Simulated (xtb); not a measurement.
C$_{3}$H$_{10}$OSi, singlet, neutral trimethylsilanol held at the GFN2-xTB geometry of its anion, where one C–Si–C angle is nearly straight. The neutral molecule is not relaxed, so its gap is much smaller than at its own tetrahedral minimum.

xtb was given this input:
```
$ xtb mol.xyz --gfn 2 --chrg 0 --uhf 0 --json

# file mol.xyz
15

C      0.25810500     1.61005659    -1.27897079
Si    -0.12363230    -0.09155022    -0.29900619
C     -0.73203227    -1.88819897     0.47322274
C      1.69252362    -0.29976757     0.36371436
O     -1.09534832     0.79712445     0.79603221
H      0.96028164     1.45565335    -2.09936028
H      0.69243198     2.35867756    -0.61303408
H     -0.64626722     2.04413102    -1.70290150
H     -0.51617590    -1.96135055     1.54630561
H     -0.23942836    -2.73445673    -0.00574898
H     -1.80812858    -2.03778082     0.35411092
H      2.42167298     0.09159140    -0.34512197
H      1.84613086     0.23840435     1.30320670
H      1.95014350    -1.34242788     0.54781154
H     -1.47860015     0.25972567     1.48476329
```

**Question.** What does this run give for the total energy, HOMO-LUMO gap, partial charges in atom order, dipole moment?

**Answer.** 
- total energy = -17.2910 Eh
- HOMO-LUMO gap = 3.28 eV
- partial charges in atom order = C1 -0.18, Si2 0.54, C3 -0.19, C4 -0.21, O5 -0.52, H6 0.03, H7 0.06, H8 0.04, H9 0.04, H10 0.03, H11 0.02, H12 0.02, H13 0.02, H14 0.02, H15 0.29
- dipole moment = 1.91 D
